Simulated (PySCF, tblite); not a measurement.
Isomers of C6H14N (doublet state), one GFN2-xTB conformer each. Single-point energies are computed at B3LYP/pcH-1 (PySCF, gas phase, no added dispersion term), electronic only. GFN2-xTB treats the open shell by occupation alone, and not every SCF solution was tested for stability.

Task: Rank them by B3LYP/pcH-1 energy, lowest first (kJ/mol).
A. `[CH2:1][CH2:2][C@@H:3]([CH3:4])[C@H:5]([CH3:6])[NH2:7]` (doublet state) with H–C1–C2–C3 -48° and 146°, C1–C2–C3–C4 161°, C2–C3–C5–C6 67°, C3–C5–N7–H 176° and -65°
B. `[CH2:1][CH2:2][C:3]([CH3:4])([CH3:5])[CH2:6][NH2:7]` (doublet state) with H–C1–C2–C3 -102° and 75°, C1–C2–C3–C4 177°, C2–C3–C6–N7 178°, C3–C6–N7–H -172° and 69°
C. `[CH3:1][CH:2][C@@:3]([CH3:4])([NH2:5])[CH2:6][CH3:7]` (doublet state) with C1–C2–C3–C4 52°, C2–C3–N5–H -178° and -59°, C2–C3–C6–C7 -56°
D. `[CH3:1][CH:2][CH2:3][NH:4][CH:5]([CH3:6])[CH3:7]` (doublet state) with C1–C2–C3–N4 -135°, C2–C3–N4–C5 71°, C3–N4–C5–C6 -72°
E. `[CH2:1][C@H:2]([CH2:3][CH3:4])[CH2:5][CH2:6][NH2:7]` (doublet state) with H–C1–C2–C3 -90° and 56°, C1–C2–C3–C4 -64°, C1–C2–C5–C6 -64°, C2–C5–C6–N7 63°, C5–C6–N7–H -151° and -34°
F. `[CH2:1][C@@:2]([CH3:3])([CH2:4][CH3:5])[CH2:6][NH2:7]` (doublet state) with H–C1–C2–C3 7° and -175°, C1–C2–C4–C5 -62°, C1–C2–C6–N7 61°, C2–C6–N7–H -61° and 180°
G. `[CH2:1][C@H:2]([CH3:3])[NH:4][CH2:5][CH2:6][CH3:7]` (doublet state) with H–C1–C2–C3 92° and -80°, C1–C2–N4–C5 -72°, C2–N4–C5–C6 179°, N4–C5–C6–C7 -179°
H. `[CH2:1][C@@H:2]([CH2:3][CH3:4])[C@@H:5]([CH3:6])[NH2:7]` (doublet state) with H–C1–C2–C3 128° and -53°, C1–C2–C3–C4 -67°, C1–C2–C5–C6 56°, C2–C5–N7–H 174° and -67°
I. `[CH3:1][CH:2][C@@H:3]([CH3:4])[C@H:5]([CH3:6])[NH2:7]` (doublet state) with C1–C2–C3–C4 132°, C2–C3–C5–C6 65°, C3–C5–N7–H 65° and -177°
J. `[CH3:1][CH:2][N:3]([CH2:4][CH3:5])[CH2:6][CH3:7]` (doublet state) with C1–C2–N3–C4 178°, C2–N3–C4–C5 64°, C2–N3–C6–C7 -74°

Result: C (0.0), I (1.0), J (8.7), H (17.8), B (22.7), F (24.5), D (26.4), A (27.7), G (28.9), E (66.0).

Neighbours under 21 kJ/mol apart (C[CH][C@@](C)(N)CC and C[CH][C@@H](C)[C@H](C)N; C[CH][C@@H](C)[C@H](C)N and C[CH]N(CC)CC; C[CH]N(CC)CC and [CH2][C@@H](CC)[C@@H](C)N; [CH2][C@@H](CC)[C@@H](C)N and [CH2]CC(C)(C)CN; others) can change places with a better method, another conformer or zero-point energy. GFN2-xTB itself gives, in the same order: 47.5, 48.8, 0.0, 68.6, 75.0, 76.5, 41.5, 77.3, 72.0, 76.7. GFN2-xTB puts C[CH]N(CC)CC lowest instead; measured from each level's own lowest isomer, the values differ by up to 52.3 kJ/mol ([CH2]CC(C)(C)CN: 75.0 against 22.7).

Task: What happens when harmonic zero-point energies from GFN2-xTB frequencies are added?

Result: 
```json
{"SMILES": "C[CH][C@@](C)(N)CC", "ZPE (kJ/mol)": "492.0", "electronic (kJ/mol)": "0.0", "with ZPE (kJ/mol)": "0.0"}
{"SMILES": "C[CH][C@@H](C)[C@H](C)N", "ZPE (kJ/mol)": "493.2", "electronic (kJ/mol)": "1.0", "with ZPE (kJ/mol)": "2.2"}
{"SMILES": "C[CH]N(CC)CC", "ZPE (kJ/mol)": "495.0", "electronic (kJ/mol)": "8.7", "with ZPE (kJ/mol)": "11.7"}
{"SMILES": "[CH2][C@@H](CC)[C@@H](C)N", "ZPE (kJ/mol)": "492.8", "electronic (kJ/mol)": "17.8", "with ZPE (kJ/mol)": "18.5"}
{"SMILES": "[CH2]CC(C)(C)CN", "ZPE (kJ/mol)": "492.7", "electronic (kJ/mol)": "22.7", "with ZPE (kJ/mol)": "23.3"}
{"SMILES": "[CH2][C@@](C)(CC)CN", "ZPE (kJ/mol)": "492.5", "electronic (kJ/mol)": "24.5", "with ZPE (kJ/mol)": "25.0"}
{"SMILES": "C[CH]CNC(C)C", "ZPE (kJ/mol)": "492.0", "electronic (kJ/mol)": "26.4", "with ZPE (kJ/mol)": "26.4"}
{"SMILES": "[CH2]C[C@@H](C)[C@H](C)N", "ZPE (kJ/mol)": "492.2", "electronic (kJ/mol)": "27.7", "with ZPE (kJ/mol)": "28.0"}
{"SMILES": "[CH2][C@H](C)NCCC", "ZPE (kJ/mol)": "491.2", "electronic (kJ/mol)": "28.9", "with ZPE (kJ/mol)": "28.1"}
{"SMILES": "[CH2][C@H](CC)CCN", "ZPE (kJ/mol)": "492.6", "electronic (kJ/mol)": "66.0", "with ZPE (kJ/mol)": "66.5"}
```

The zero-point energies span 3.8 kJ/mol. The order is unchanged.

Task: As an exercise, what shares would exp(−E/RT) give at 2000 K from these electronic energies alone (no entropy, no degeneracies)?

Result: RT = 16.629 kJ/mol: C[CH][C@@](C)(N)CC 25.3 %, C[CH][C@@H](C)[C@H](C)N 23.8 %, C[CH]N(CC)CC 15.0 %, [CH2][C@@H](CC)[C@@H](C)N 8.7 %, [CH2]CC(C)(C)CN 6.5 %, [CH2][C@@](C)(CC)CN 5.8 %, C[CH]CNC(C)C 5.2 %, [CH2]C[C@@H](C)[C@H](C)N 4.8 %, [CH2][C@H](C)NCCC 4.5 %, [CH2][C@H](CC)CCN 0.5 %.

Wall time of the runs with 21 atoms in the input: PySCF (10 runs), 76 s to 2.4 min each. They ran on one thread of various Arm Neoverse and Intel Xeon processors. The hosts were shared with other jobs.
